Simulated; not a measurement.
Two structures of CH₅BFNS, closed shell, reached by relaxing down either side of one saddle point (PBE0-D4/def2-TZVP). Energies are electronic, without zero-point energy. Basis: def2-TZVPP and def2-QZVPP; cores frozen in the correlated methods. Extrapolation: Hartree–Fock as exp(−7.88 √X), correlation as X^−2.97. First:

```xyz
10
angstrom
B -0.6664 0.4821 0.7713
N 0.3492 0.0133 -0.0601
C 0.1656 -0.8834 -1.1797
S -0.4326 1.6151 2.1855
H 0.8967 1.7450 2.0595
F -1.9304 0.0970 0.5526
H 1.2980 0.3018 0.1032
H 0.7237 -1.8145 -1.0435
H 0.4868 -0.4232 -2.1189
H -0.8905 -1.1330 -1.2700
```

Second:

```xyz
10
angstrom
B -0.6729 0.2644 1.2514
N 0.5556 0.0978 0.2203
C 0.1215 -0.3448 -1.1226
S -1.1609 1.8279 1.6531
H 0.9609 1.0306 0.1788
F -1.0703 -0.9844 1.5569
H 1.2557 -0.5441 0.5901
H -0.3582 -1.3172 -1.0301
H 0.9696 -0.4103 -1.8039
H -0.6010 0.3802 -1.4941
```

Which bonds change from the first to the second?

CH₅BFNS ([CH3][NH][B]([F])[SH]) → CH₅N ([CH3][NH2]) + BSF (still joined by a long B–N bond); bonds formed: N2–H5; bonds broken: S4–H5; bonds weakened to dative contacts: B1–N2.

Give the saddle point's structure and its height above each. (An estimate is asked for; the value comes from the calculation.)

By the calculation: 176.8 kJ/mol above the first and 91.2 kJ/mol above the second (CCSD(T) at an estimated basis limit (MP2 extrapolated from triple and quadruple zeta, plus CCSD(T) − MP2 in triple zeta)).
```
10
angstrom
B -0.6244 0.1644 1.2059
N 0.5052 0.0286 0.1836
C 0.1616 -0.4362 -1.1592
S -0.6388 1.8518 1.6710
H 0.4388 1.3507 0.5583
F -1.3676 -0.8831 1.5260
H 1.3248 -0.4482 0.5472
H -0.2059 -1.4663 -1.1557
H 1.0295 -0.3692 -1.8159
H -0.6232 0.2076 -1.5611
```

No T1 diagnostic of these runs exceeds 0.015.

Labels in which every atom is bracketed show which atoms are joined, not bond orders.

For scale, one of the runs: CCSD(T)/def2-TZVPP, 236 basis functions, launched by `dft run in.yaml --threads 4 --pin off --events-out ev --progress --plain --max-ram 9574MiB`. Hardware: 4 CPU threads of an Intel Xeon, shared host. Wall time 2.2 min; peak host memory 4.5 GiB.
